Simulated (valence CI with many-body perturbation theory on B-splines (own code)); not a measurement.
**Fm LXXX: magnetic and hyperfine properties of the levels**

Level of theory: relativistic CI+MBPT: three valence electrons over a frozen Dirac-Fock core [Ar], a basis of 7 s, 7 p, 8 d, 6 f, 4 g, 1 h functions for each j, with the one-electron correlation potential Σ1 (screened to all orders), the two-electron term Σ2, the three-electron term Σ3, Breit, model QED; selected single and double excitations, second order for the rest, scaled by the run's own slope (own B-spline code, finite nucleus).

The last digits are not significant, and no measured levels were compared; by estimate large intervals hold to a few tenths of a per cent, small ones and those within an open d or f shell to about a per cent. Excitations out of the core, of the other parity, are not computed and may begin above about 350 eV (a cautious bound); beyond it only levels of the ground parity were kept, without lifetimes. Only levels of the ground parity were solved; by the run's estimate the other parity begins above the list, which can be wrong where configurations are misplaced.

A/g_I is the dipole constant over the nuclear g factor μ/I (μ in nuclear magnetons, uniformly magnetised nucleus), B/Q the quadrupole constant per barn. Both hold the static response of the core; the bare values leave it out. Large factors of s and p1/2 electrons are usually good to 5 to 10 %; those of open d and f shells near neutrality can be off by tens of per cent, and small factors of p3/2, d and f electrons come from cancelling terms and can be off by a factor of two or in sign, in half-filled shells by more. B is blank for J = 1/2, where it vanishes, and for nearly pure S terms. Energies count from the lowest level.

Levels are named by their leading jj configuration (3d3/2^4 stands for four electrons in 3d with j = 3/2), which in mixed levels can hold well under half, so a name can repeat and another be missing. Letters in brackets count levels of one name in rising energy.

```tsv
Level	E (Ry)	g	A/g_I (MHz)	A/g_I bare	B/Q (MHz/b)	B/Q bare
(3d3/2^3) J=3/2	0.000	0.752	325000	324000	-234000	-235000
(3d3/2^2 3d5/2) J=5/2 [a]	21.338	1.048	180000	181000	-129000	-130000
(3d3/2^2 3d5/2) J=3/2	21.978	1.131	143000	146000	-26100	-26100
(3d3/2^2 3d5/2) J=9/2	22.200	1.005	208000	209000	245000	244000
(3d3/2^2 3d5/2) J=7/2	22.375	1.012	201000	202000	106000	106000
(3d3/2^2 3d5/2) J=1/2	22.554	1.743	-162000	-155000		
(3d3/2^2 3d5/2) J=5/2 [b]	25.305	1.176	123000	125000	396000	396000
(3d3/2 3d5/2^2) J=7/2 [a]	43.529	1.127	139000	141000	-52300	-52700
(3d3/2 3d5/2^2) J=9/2	44.005	1.111	152000	154000	50400	49700
(3d3/2 3d5/2^2) J=3/2 [a]	44.705	1.069	177000	179000	-208000	-208000
(3d3/2 3d5/2^2) J=11/2	44.898	1.067	173000	175000	443000	444000
(3d3/2 3d5/2^2) J=1/2	45.011	1.551	-86800	-81800		
(3d3/2 3d5/2^2) J=5/2 [a]	45.044	1.321	36800	40200	207000	207000
(3d3/2 3d5/2^2) J=7/2 [b]	46.003	1.059	180000	182000	89400	90000
(3d3/2 3d5/2^2) J=5/2 [b]	46.198	1.057	185000	186000	-62100	-62100
(3d3/2 3d5/2^2) J=3/2 [b]	48.500	0.829	301000	301000	302000	302000
```

The calculation behind this took 13 s (wall time) on one thread of Intel Xeon at 2.3 GHz. The host was shared with other jobs, which can slow a run.
